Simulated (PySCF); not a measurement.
(Me2Al-mu-SeH)2, C4H14Al2Se2.
Geometry (PBE0-D3(BJ)/def2-SVP, Å), atoms numbered from 1 in this order:
```
atom  x, y, z in Å
Al1    0.601    1.165    1.007
C2     0.403    1.324    2.948
C3     1.561    2.396   -0.175
Se4   -1.688    0.879   -0.021
Al5   -0.588   -1.152   -1.042
C6    -1.666   -2.732   -0.624
C7     0.030   -0.586   -2.811
Se8    1.461   -1.141    0.438
H9    -0.118    2.260    3.211
H10   -0.169    0.493    3.391
H11    1.388    1.348    3.444
H12    1.104    3.400   -0.144
H13    1.568    2.072   -1.228
H14    2.612    2.505    0.142
H15   -2.239    0.142    1.127
H16   -2.630   -2.701   -1.159
H17   -1.149   -3.655   -0.936
H18   -1.888   -2.826    0.451
H19    0.641   -1.375   -3.281
H20    0.643    0.330   -2.784
H21   -0.825   -0.391   -3.480
H22    0.784   -1.797    1.569
```

The closed-shell ground state was solved at several levels (PySCF, density fitting, gas phase). The calculation is non-relativistic and has no spin–orbit coupling, an omission that weighs most on selenium.

```json
{"level": "B3LYP/pcSseg-1 (pcSseg-2 on Al)", "basis functions": "306", "HOMO (eV)": "-7.31", "LUMO (eV)": "-0.63", "gap (eV)": "6.68", "dipole (D)": "1.24"}
{"level": "PBE/pcSseg-1 (pcSseg-2 on Al)", "basis functions": "306", "HOMO (eV)": "-6.36", "LUMO (eV)": "-1.23", "gap (eV)": "5.13", "dipole (D)": "1.22"}
{"level": "B3LYP/def2-SVPD", "basis functions": "322", "HOMO (eV)": "-7.28", "LUMO (eV)": "-0.87", "gap (eV)": "6.41", "dipole (D)": "1.06"}
```

Task: What might PBE0/pcSseg-1 (pcSseg-2 on Al) (306 basis functions) give for the same quantities?

Result: HOMO -7.54 eV, LUMO -0.40 eV, gap 7.14 eV, dipole 1.32 D.

Task: Over all these levels, which gives the widest orbital gap and which the narrowest?

Result: PBE0/pcSseg-1 (pcSseg-2 on Al) (global hybrid, 25 % exact exchange) has the widest, 7.14 eV, and PBE/pcSseg-1 (pcSseg-2 on Al) (GGA) the narrowest, 5.13 eV. The two share the basis. From the narrowest to the widest the HOMO moves by -1.18 eV and the LUMO by +0.83 eV.

Task: In the pcSseg-1 (pcSseg-2 on Al) basis, how does the gap go with the fixed share of exact exchange?

Result: PBE (0 %) 5.13 eV; B3LYP (20 %) 6.68 eV; PBE0 (25 %) 7.14 eV. Each rise in the share widens the gap here.

Task: How far do the dipole and the HOMO energy spread over the levels?

Result: The dipole runs from 1.06 to 1.32 D (mean 1.21 D) and the HOMO from -7.54 to -6.36 eV.

One conformer stands for the species.

Wall time of the runs with 22 atoms in the input: B3LYP/pcSseg-1 Al:pcSseg-2 NMR shielding, 28 s; PBE/pcSseg-1 Al:pcSseg-2 NMR shielding, 35 s; PBE0/pcSseg-1 Al:pcSseg-2 NMR shielding, 40 s; TDDFT B3LYP/def2-SVPD, 57 s. They ran on 2 threads of AMD EPYC 9R45. The times give a sense of scale, and aren't a controlled comparison. The hosts were shared, so the times are rough.
